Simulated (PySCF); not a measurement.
## Nonlinear optical response: `InChI=1S/C9H7N/c10-6-9-5-7-1-3-8(9)4-2-7/h1-5,7-8H/t7-,8+`

Geometry (Å), atoms numbered from 1 in this order:
```xyz
17

N     3.882   -0.533   -0.549
C     2.731   -0.475   -0.404
C     1.329   -0.361   -0.220
C     0.447   -1.369   -0.271
C    -0.987   -0.913   -0.030
C    -1.253    0.171   -1.079
C    -0.383    1.176   -1.026
C     0.671    1.000    0.069
C    -0.098    0.805    1.377
C    -0.968   -0.200    1.326
H     0.702   -2.411   -0.462
H    -1.705   -1.740   -0.072
H    -2.082    0.083   -1.783
H    -0.381    2.053   -1.675
H     1.401    1.815    0.108
H     0.084    1.449    2.238
H    -1.616   -0.523    2.141
```

Level of theory: quadratic response CAM-B3LYP/aug-cc-pVDZ first hyperpolarisability, Taylor convention, gas phase (PySCF 2.14.0). Geometry: PBE0-D3(BJ)/def2-SVP.

Task: Give β for the processes computed.

Result: In au, Taylor convention; the vector part is βᵢ = ⅓ Σⱼ (βᵢⱼⱼ + βⱼᵢⱼ + βⱼⱼᵢ); β∥ is 3/5 of the vector part along the dipole, the dipole points from − to +:
| process | λ (nm) | β vector norm | β∥ | β HRS | depolarisation ratio |
| --- | --- | --- | --- | --- | --- |
| static β(0;0,0) | ∞ | 69.2 | 41.5 | 42.7 | 2.39 |
| second harmonic β(−2ω;ω,ω) | 1907 | 73.8 | 44.2 | 45.0 | 2.43 |
| Pockels β(−ω;ω,0) | 1907 | 70.6 | 42.3 | – | – |
| second harmonic β(−2ω;ω,ω) | 1064 | 87.2 | 52.2 | 51.4 | 2.53 |
| Pockels β(−ω;ω,0) | 1064 | 74.1 | 44.4 | – | – |

Task: Which lowest excitations, dipole and polarisabilities go with it?

Result: S1 4.53 eV (f = 0.025); S2 5.10 eV (f = 0.000); S3 5.58 eV (f = 0.000); dipole 4.84 D; isotropic α 98.8 au static, 99.1 au at 1907 nm, 99.8 au at 1064 nm, 100.0 au at 953.5 nm, 103.0 au at 532 nm.

Time and hardware: the PySCF run behind this (17 atoms in its input) took 92 s of wall time on one thread of Arm Neoverse V2, with a peak memory of 1.2 GiB. The host was shared, so the time is rough.
